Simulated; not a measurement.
## Worked example: C2HF5O + Si(CH3)F2 → C2HF4O + Si(CH3)F3

Species: C2HF5O ((difluoromethoxy)(trifluoro)methane) `FC(F)OC(F)(F)F`, singlet; Si(CH3)F2, doublet; C2HF4O `F[C](F)OC(F)F`, doublet; Si(CH3)F3, singlet. A radical takes F: the energy is the difference in strength between the C–F bond broken and the Si–F bond made.

Shapes, held fixed at every level: PBE0-D4/def2-TZVP. Flexible molecules stand in one conformer, not always the lowest. Programs: an electronic-structure code. Electronic energies: no zero-point or thermal term.

At CCSD(T)/CBS estimate; 1 Eh = 2625.50 kJ/mol:

| species | energy (Eh) |
| --- | --- |
| C2HF5O | -650.838050 |
| Si(CH3)F2 | -528.612492 |
| C2HF4O | -550.960107 |
| Si(CH3)F3 | -628.550412 |

**Question.** Work out ΔE of the reaction at this level.

**Answer.** 
1. Products less reactants: (-550.960107) + (-628.550412) − [(-650.838050) + (-528.612492)] = -0.059977 Eh = -157.5 kJ/mol.

Other levels give -158.3 (B2PLYP/def2-TZVPP) to -148.3 kJ/mol (wB97X-V/def2-TZVPP). No measured value is set beside it here. Open shells run unrestricted. The CBS estimate extrapolates MP2 from def2-TZVPP and def2-QZVPP and adds CCSD(T) − MP2 in the triple-zeta set, cores frozen.

Run times: 22 of the runs behind this (inputs of 7 to 9 atoms) needed 2.7 to 71 s of wall time each (median 15 s), on 2 threads of AMD EPYC 7R13 (where recorded), plus one NVIDIA H100 GPU for 2 of the runs. Some hosts and some GPUs were shared, so the times are rough. The program was a development build.
